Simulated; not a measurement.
Computed with an electronic-structure code on PBE0-D4/def2-TZVP structures; ΔE is electronic, products minus reactants. CCSD(T)/CBS adds triple-zeta CCSD(T) − MP2 to the extrapolated MP2 energy (def2 sets, frozen cores). Functionals use def2-TZVPP. B3LYP here is the variant with VWN-RPA as its local correlation; programs differ in this. For Ga outer-core shells are correlated without core-valence functions, which leaves a few kJ/mol of doubt a bond. Scalar relativity is left out up to krypton. One conformer a species, not always the lowest.

Reaction (redistribution): `B[CH2][AlH2]` + `CC(C)[NH][GaH][F]` → `B[NH][GaH][F]` + `CC(C)[CH2][AlH2]`

| level | ΔE (kcal/mol) |
| --- | --- |
| B3LYP-D4 | -25.4 |
| ωB97X-V | -25.7 |
| ωB97M-V | -25.9 |
| PBE0 | -25.0 |
| CCSD/def2-TZVPP | -26.3 |
| HF/def2-QZVPP | -27.8 |
| SCS-MP2/def2-QZVPP | -26.4 |
| MP2/CBS(def2) | -25.8 |

(1) What does CCSD(T)/CBS give? (Estimate.)

Largest T1 diagnostic among the species: 0.014.

Answers

(1) The program gave: -25.3 kcal/mol. The listed levels differ from it by -0.1, -0.4, -0.6, 0.3, -1.0, -2.5, -1.1, -0.5 kcal/mol.

In def2-TZVPP, CCSD(T) changes the Hartree–Fock value by +1.9 kcal/mol (the triples alone add +0.3 kcal/mol) and MP2 changes it by +1.4 kcal/mol. From PBE to PBE0 (25 % exact exchange), in def2-TZVPP and without D4, ΔE moves by −0.8 kcal/mol.

CCSD(T)/CBS has its own doubt, a few kJ/mol and more with outer-core shells, so smaller differences from it don't rank the levels.

Wall times of runs on species here (8 to 16 atoms): PBE0-D4/def2-TZVPP single point (4 runs), 1.9 to 12 s each on 2 to 4 threads, plus one NVIDIA H100 GPU for one of the runs; PBE0-D4/def2-TZVP vibrational analysis (3 runs), 62 s to 8.3 min each on 2 to 4 threads. They ran on various AMD EPYC and Arm Neoverse processors (where recorded). Some hosts and some GPUs were shared, so the times are rough. The program was a development build.
